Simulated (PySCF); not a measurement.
Family: adamantane-like sesquioxide and sesquichalcogenide cages. Gas-phase values, no solvent. Each species was relaxed from one start; no search for lower structures was made at this level. Multiplicities of some members were assumed. In the def2 sets, heavy atoms carry core potentials.

The numbers are results of ωB97X-D3(BJ)/def2-SVP // B3LYP-D3(BJ)/def2-SVP run with PySCF, not measurements. All candidates: neutral, multiplicity 1. 

* **HOMO–LUMO gap**: 10.36 eV
* **HOMO**: -11.60 eV
* **LUMO**: -1.24 eV

### Question
Which member has these values?
(A) Ga4O6
(B) Al4O6
(C) B4O6
(D) Sb4O6

### Answer
C, B4O6. The others give Al4O6: 9.42 eV, -10.42 eV, -1.00 eV; Sb4O6: 10.18 eV, -9.72 eV, 0.46 eV; Ga4O6: 8.37 eV, -10.66 eV, -2.28 eV
